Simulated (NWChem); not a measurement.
System: GaH$_{2}$SCl$_{2}$F; SMILES of its parts S.[F][Ga]([Cl])[Cl]

NWChem input:

```
start job
memory heap 200 mb stack 900 mb global 1100 mb
geometry units angstroms noautoz
  Ga    -0.102755     0.214554     0.268988
  F     -0.292142    -0.276122     1.970836
  Cl    -1.779061     1.200835    -0.655619
  Cl     1.928206     0.673277    -0.332274
  S     -0.227028    -2.242634    -0.464328
  H      1.137327    -2.291362    -0.486625
  H     -0.272935    -2.486773     0.879979
end
basis spherical
  * library 6-31g*
end
dft
  xc pbe0
  iterations 150
  mulliken
end
task dft energy
```

Structure relaxed at the PBE-D3(BJ)/def2-SVP level.

Problem. Give the results of this calculation. (PBE0/6-31G* (spherical d).) Quantities: energy (Ha); highest occupied level (eV); orbital gap (eV); dipole (D).

Solution. 
| Item | Value |
|---|---|
| energy (Ha) | -3343.52 |
| highest occupied level (eV) | -8.97 |
| orbital gap (eV) | 7.65 |
| dipole (D) | 4.53 |
